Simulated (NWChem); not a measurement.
```tsv
	SMILES	formula	geometry optimised at
A	C[C@H]1[C@@H](F)[C@H]1F	C4H6F2	PBE0/def2-SVP
B	FC(F)=CC(F)F	C3H2F4	PBE0/def2-SVP
C	S(B(O)Cl)C	CH4BClOS	B3LYP/6-31G* (spherical d)
D	C(B1OCO1)=O	C2H3BO3	PBE0/def2-SVP
```

Q: Rank by static isotropic polarisability, lowest first, as NWChem gives it at PBE/6-31+G*. Flexible species stand in one conformer each, which need not be the lowest.

A: B (40.8 bohr³), D (44.8 bohr³), A (47.2 bohr³), C (62.1 bohr³)
